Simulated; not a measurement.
All-electron atom: Li2+ in 1s0.75 2s0.25 (fractional occupations, a model configuration). Method: scalar-relativistic Kohn-Sham, PBE, spin-unpolarised, spherical densities, point nucleus; without spin polarisation the odd electron is poorly described; computed with a radial shooting solver on a logarithmic mesh with Libxc functionals.

Radial electron density D(r) = 4 pi r^2 rho(r):

| r (bohr) | D(r) (e/bohr) |
|---|---|
| 0.0442 | 0.1266 |
| 0.05355 | 0.1756 |
| 0.06489 | 0.2406 |
| 0.07925 | 0.3289 |
| 0.09603 | 0.4359 |
| 0.1164 | 0.5653 |
| 0.141 | 0.7141 |
| 0.1708 | 0.8739 |
| 0.207 | 1.029 |
| 0.2528 | 1.160 |
| 0.3063 | 1.229 |
| 0.3712 | 1.215 |
| 0.4497 | 1.105 |
| 0.5449 | 0.9104 |
| 0.6656 | 0.6576 |
| 0.8064 | 0.4244 |
| 0.9771 | 0.2512 |
| 1.184 | 0.1591 |
| 1.435 | 0.1324 |
| 1.752 | 0.1333 |
| 2.123 | 0.1239 |
| 2.572 | 0.09261 |
| 3.117 | 0.05274 |
| 3.777 | 0.02173 |
| 4.613 | 0.005690 |
| 5.589 | 0.0009767 |

D(r) has 2 maxima, at r = 0.329, 1.77 bohr, and minima at 1.52 bohr, inside which lie 0.80 electrons.

Cost: the run behind this took 0.04 s (wall time) on one thread (processor not recorded).
